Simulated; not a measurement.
Results of a calculation; reference values are marked as such.
Neutral einsteinium, 99 electrons, occupied as [Rn] 5f11 7s2. Code: a radial shooting solver on a logarithmic mesh with Libxc functionals. Model: non-relativistic Kohn-Sham, PBE, spin-polarised, spherical densities, point nucleus; open shells are filled with parallel spins first (spin-orbit coupling, left out, can overturn this in heavy ions); relativity is left out, which matters for an element this heavy.

Radial electron density D(r) = 4 pi r^2 rho(r):

r (bohr)   D(r) (e/bohr)   spin D(r)
0.0005084          2.062    9.05e-07
0.0007058          3.822  0.00000168
0.0009797          6.976  0.00000306
0.00136            12.47  0.00000546
0.001888           21.64  0.00000945
0.0026             35.66   0.0000155
0.003609           56.32   0.0000242
0.005011           82.46   0.0000349
0.006956           109.0   0.0000447
0.009656           126.5   0.0000489
0.0134             127.4   0.0000429
0.01861            120.3   0.0000134
0.02583            131.9   -0.000109
0.03586            169.2   -0.000289
0.04938            186.2     0.00229
0.06855            164.9      0.0283
0.09516            172.6       0.155
0.1321             178.5       0.504
0.1834             130.5       0.931
0.2546             139.7       0.724
0.3534             104.1     0.00733
0.4906             49.17       0.871
0.681              50.01        3.04
0.9378             29.68        3.27
1.302              14.62        1.74
1.807              7.307       0.470
2.509              2.141      0.0494
3.483             0.7347     0.00361
4.835             0.4863    -0.00254
6.711             0.1694    -0.00326
9.316            0.02203   -0.000814
12.93          0.0008211  -0.0000493

D(r) has 5 maxima, at r = 0.0115, 0.0471, 0.117, 0.269, 0.639 bohr, and minima at 0.0194, 0.0767, 0.202, 0.523 bohr, inside which lie 1.90, 11.37, 31.32, 62.13 electrons.

Timing: the calculation behind this took 0.28 s of wall time on one thread (processor not recorded).
